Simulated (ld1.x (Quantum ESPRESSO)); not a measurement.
**Cutoff test, protactinium (Pa), TM**

- Element: protactinium
- Generator: ld1.x (Quantum ESPRESSO) 7.5
- Type: norm-conserving Troullier–Martins (Kleinman–Bylander form)
- Functional: PBE
- Relativity: scalar-relativistic
- Frozen core: [Xe] 4f14 5d10
- Valence charge: 13
- Reference configuration: 5f2 6s2 6p6 6d1 7s0.5 7p0 (charge +1.5)
- Partial waves: 6s (bound): rc 2.55 bohr; 6p (bound): rc 2.60 bohr; 5f (bound): rc 1.45 bohr; 6d (bound): rc 4.15 bohr
- Local potential: the d channel
- Core correction: none

Occupied shells without a wave of their own: 7s. They enter only through the test configuration that unscreens the potential.

The pseudo-atom Hamiltonian at the reference potential is diagonalised in spherical Bessel functions j_l(qr) that vanish at 20 bohr, with q² up to the cutoff. All-electron valence levels (Ry): 6s -4.0411, 7s -0.8679, 6p -2.3285, 7p -0.5572, 5f -0.8500, 6d -0.7954.

How do the lowest levels (Ry) of each channel move with the cutoff, and are there ghosts?

```json
{"cutoff (Ry)": "8", "s #1": "-4.0044", "s #2": "-0.9768", "s #3": "-0.3702", "p #1": "-2.3189", "p #2": "-0.5627", "p #3": "-0.2301", "f #1": "-0.2214", "f #2": "-0.0992", "d #1": "-0.7930", "d #2": "-0.2714", "Σ f·Δε (mRy)": "1391.1"}
{"cutoff (Ry)": "15", "s #1": "-4.0383", "s #2": "-0.9778", "s #3": "-0.3713", "p #1": "-2.3259", "p #2": "-0.5650", "p #3": "-0.2310", "f #1": "-0.2259", "f #2": "-0.1030", "d #1": "-0.7954", "d #2": "-0.2722", "Σ f·Δε (mRy)": "1269.9"}
{"cutoff (Ry)": "25", "s #1": "-4.0400", "s #2": "-0.9779", "s #3": "-0.3713", "p #1": "-2.3283", "p #2": "-0.5653", "p #3": "-0.2311", "f #1": "-0.2362", "f #2": "-0.1112", "d #1": "-0.7954", "d #2": "-0.2722", "Σ f·Δε (mRy)": "1231.1"}
{"cutoff (Ry)": "40", "s #1": "-4.0411", "s #2": "-0.9779", "s #3": "-0.3713", "p #1": "-2.3285", "p #2": "-0.5653", "p #3": "-0.2311", "f #1": "-0.3412", "f #2": "-0.1600", "d #1": "-0.7954", "d #2": "-0.2722", "Σ f·Δε (mRy)": "1017.8"}
{"cutoff (Ry)": "50", "s #1": "-4.0411", "s #2": "-0.9779", "s #3": "-0.3713", "p #1": "-2.3285", "p #2": "-0.5653", "p #3": "-0.2311", "f #1": "-0.5524", "f #2": "-0.1844", "d #1": "-0.7954", "d #2": "-0.2722", "Σ f·Δε (mRy)": "595.3"}
{"cutoff (Ry)": "70", "s #1": "-4.0411", "s #2": "-0.9779", "s #3": "-0.3713", "p #1": "-2.3285", "p #2": "-0.5653", "p #3": "-0.2311", "f #1": "-0.7858", "f #2": "-0.1931", "d #1": "-0.7954", "d #2": "-0.2722", "Σ f·Δε (mRy)": "128.4"}
{"cutoff (Ry)": "100", "s #1": "-4.0411", "s #2": "-0.9779", "s #3": "-0.3713", "p #1": "-2.3285", "p #2": "-0.5653", "p #3": "-0.2311", "f #1": "-0.8481", "f #2": "-0.1946", "d #1": "-0.7954", "d #2": "-0.2722", "Σ f·Δε (mRy)": "3.8"}
{"cutoff (Ry)": "140", "s #1": "-4.0411", "s #2": "-0.9779", "s #3": "-0.3713", "p #1": "-2.3285", "p #2": "-0.5653", "p #3": "-0.2311", "f #1": "-0.8499", "f #2": "-0.1946", "d #1": "-0.7954", "d #2": "-0.2722", "Σ f·Δε (mRy)": "0.1"}
{"cutoff (Ry)": "400", "s #1": "-4.0411", "s #2": "-0.9779", "s #3": "-0.3713", "p #1": "-2.3285", "p #2": "-0.5653", "p #3": "-0.2311", "f #1": "-0.8500", "f #2": "-0.1946", "d #1": "-0.7954", "d #2": "-0.2722", "Σ f·Δε (mRy)": "0.0"}
```

Result: no extra level below or beside the all-electron valence levels (s, p, f, d tested); 10 mRy is reached at 100 Ry and 1 mRy at 110 Ry.

The potential misses its own reference levels by up to 1.5 eV, so it is not fit for use. 2 of 7 tests not solved or not reliable.

The run behind this needed 13 s on one thread (processor not recorded).
